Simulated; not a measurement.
Program: an electronic-structure code.

The input (input.yaml):

```yaml
crystal:
  lattice:
    - [6.62, 0.0, 0.0]
    - [3.31, 4.681047, 0.0]
    - [0.0, 0.0, 22.02157]
  atoms:
    - { symbol: Ta, position: [-0.25, 0.5, 0.04541] }
    - { symbol: Ta, position: [0.25, 0.5, 0.04541] }
    - { symbol: Ta, position: [-0.25, 1.0, 0.04541] }
    - { symbol: Ta, position: [0.25, 1.0, 0.04541] }
    - { symbol: Ta, position: [0.0, 0.0, 0.1516932] }
    - { symbol: Ta, position: [0.5, 0.0, 0.1516932] }
    - { symbol: Ta, position: [0.0, 0.5, 0.1516932] }
    - { symbol: Ta, position: [0.5, 0.5, 0.1516932] }
    - { symbol: Ta, position: [-0.25, 0.5, 0.2579765] }
    - { symbol: Ta, position: [0.25, 0.5, 0.2579765] }
    - { symbol: Ta, position: [-0.25, 1.0, 0.2579765] }
    - { symbol: Ta, position: [0.25, 1.0, 0.2579765] }
    - { symbol: Ta, position: [0.0, 0.0, 0.3642597] }
    - { symbol: Ta, position: [0.5, 0.0, 0.3642597] }
    - { symbol: Ta, position: [0.0, 0.5, 0.3642597] }
    - { symbol: Ta, position: [0.5, 0.5, 0.3642597] }
    - { symbol: H, position: [0.7336815, 0.776273, 0.5967895] }
    - { symbol: H, position: [0.5904566, 0.8883736, 0.5967895] }
basis:
  ecutwfc: 420.0
kpoints:
  mp_grid: { grid: [2, 2, 1] }
hamiltonian:
  xc: pbe
  dispersion: d3bj
scf:
  occupations: { method: fermi_dirac, width: 0.1 }
  lower_state_search: "off"
  max_iter: 2
md:
  timestep: 0.5
  n_steps: 25
  ensemble: nve
  initial_velocities: zero
  seed: 318856
  initial_site_velocities:
    - { site: 16, velocity: [0.0, 0.0, -0.087508] }
    - { site: 17, velocity: [0.0, 0.0, -0.087508] }
  constraints: [{ sites: [0, 1, 2, 3] }]
```

Launched with:

```bash
$ dft run input.yaml --threads 2 --pin off --max-ram 5120MiB --backend cpu --events-out ev --progress --plain --runs-dir out
```

Q: Does this input run?

A: The run did not converge.

```
[...]
Error: did not converge after 2 iterations: dr2 = 3.96e-2 (threshold 1.80e-8), under the density mixer `msr1`, which `scf.mixing.algorithm: auto` chose by the deck's other keys (type `scf.mixing.algorithm: msr1` to keep it); raise `scf.max_iter`, which need not help a stalled SCF, or adjust the mixing (`scf.mixing`) or, under a smearing, its width (`scf.occupations.width`, in either direction: another width is another result); this run sums exchange and correlation on more points than the dense …
```

The run behind this (18 atoms in its input, 2 SCF iterations) lasted 5.3 s of wall time on 2 threads of Intel Xeon Platinum 8259CL (Skylake/Cascade Lake), with a peak memory of 1.3 GiB. The host was shared with other jobs. The program was a development build.
